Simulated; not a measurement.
No77+, 25 electrons, occupied as [Ar] 3d7 (the NIST ground configuration). Calculated with a radial shooting solver on a logarithmic mesh with Libxc functionals: scalar-relativistic Kohn-Sham, PBEsol, spin-polarised, spherical densities, finite nucleus; open shells are filled with parallel spins first (spin-orbit coupling, left out, can overturn this in heavy ions); Fermi nuclear charge, rms radius 5.9 fm (estimated from 0.836 A^(1/3) + 0.57 fm).

Normalised radial functions P(r) = r R(r), r in bohr:

r           3d up  3d down  4s down
0.000784   0.0001   0.0001   0.4197
0.0009887  0.0002   0.0002   0.4775
0.001247   0.0003   0.0003   0.5386
0.001572   0.0006   0.0006   0.6010
0.001983   0.0011   0.0011   0.6614
0.002501   0.0020   0.0020   0.7146
0.003154   0.0037   0.0037   0.7534
0.003977   0.0067   0.0067   0.7675
0.005016   0.0122   0.0122   0.7441
0.006377   0.0226   0.0226   0.6641
0.008042   0.0407   0.0407   0.5168
0.01014    0.0725   0.0724   0.2887
0.01279    0.1273   0.1272  -0.0208
0.01613    0.2194   0.2193  -0.3906
0.02034    0.3691   0.3689  -0.7653
0.02565    0.6017   0.6013  -1.0479
0.03235    0.9421   0.9415  -1.1073
0.0408     1.4022   1.4010  -0.8191
0.05145    1.9580   1.9559  -0.1485
0.06489    2.5248   2.5216   0.7456
0.08183    2.9484   2.9447   1.4616
0.1032     3.0433   3.0409   1.4821
0.1301     2.6937   2.6940   0.5324
0.1641     1.9679   1.9708  -1.0302
0.207      1.1296   1.1337  -2.2660
0.261      0.4787   0.4818  -2.3920
0.3292     0.1382   0.1396  -1.5611
0.4151     0.0245   0.0249  -0.6296
0.5236     0.0024   0.0024  -0.1468
0.6603     0.0001   0.0001  -0.0177

3d up: eigenvalue -10329.7 eV, 0 radial nodes, <r> = 0.116 bohr, 90 % of the charge inside 0.177 bohr. 3d down: eigenvalue -10301.4 eV, 0 radial nodes, <r> = 0.116 bohr, 90 % of the charge inside 0.177 bohr. 4s down (empty): eigenvalue -6650.0 eV, 3 radial nodes at r = 0.0126, 0.0536, 0.141 bohr, <r> = 0.238 bohr, 90 % of the charge inside 0.336 bohr.

The run behind this needed 0.16 s of wall time on one thread (processor not recorded).
